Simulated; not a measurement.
`[SiH3][CH]([SiH3])[GaH2]`, 13 atoms. The species carries charge 0 and has multiplicity 1. Correlated methods include outer-core shells of Ga, which these sets cover unevenly. Scalar relativity is left out up to krypton. All runs use 4 threads of an Arm Neoverse V2 on a shared host. Correlated methods freeze the cores.

**Question.** Give the basis size and wall time and peak host memory of each of these runs. RKS ωB97M-V/def2-SVP energy; direct RPA on PBE orbitals/def2-TZVPP energy; RKS ωB97M-V/def2-QZVPP energy; RHF-CCSD(T)/def2-TZVPP energy; RKS B97M-V/def2-TZVPP energy; RKS PBE0-D4/def2-TZVP frequencies; RHF-MP2/def2-QZVPP energy; RKS BHLYP-D4/def2-TZVPP energy; RKS PBE0-D4/def2-TZVP relaxation (31 steps); RKS PBE0-D4/def2-SVP energy; RKS B3LYP-D4/def2-TZVPP energy and forces; RKS PBE0-D4/def2-QZVPP energy. (Estimate.)

**Answer.** The calculation gave: Other jobs shared the machine, so times are rough.

| level | job | functions | wall time | peak host memory (GiB) |
| --- | --- | --- | --- | --- |
| RKS PBE0-D4/def2-SVP | energy | 127 | 1.8 s | 0.51 |
| RKS BHLYP-D4/def2-TZVPP | energy | 289 | 5.5 s | 1 |
| RKS ωB97M-V/def2-SVP | energy | 127 | 7.5 s | 0.51 |
| direct RPA on PBE orbitals/def2-TZVPP | energy | 289 | 7.5 s | 0.8 |
| RKS B3LYP-D4/def2-TZVPP | energy and forces | 289 | 9 s | 1.1 |
| RKS B97M-V/def2-TZVPP | energy | 289 | 14 s | 0.57 |
| RKS PBE0-D4/def2-QZVPP | energy | 556 | 17 s | 2.6 |
| RKS ωB97M-V/def2-QZVPP | energy | 556 | 34 s | 3.1 |
| RHF-MP2/def2-QZVPP | energy | 556 | 39 s | 4.4 |
| RKS PBE0-D4/def2-TZVP | relaxation (31 steps) | 207 | 2.4 min | 0.68 |
| RKS PBE0-D4/def2-TZVP | frequencies | 207 | 3.9 min | 0.69 |
| RHF-CCSD(T)/def2-TZVPP | energy | 289 | 5.1 min | 8.2 |

B3LYP here is the variant with VWN-RPA as its local correlation; programs differ in this.
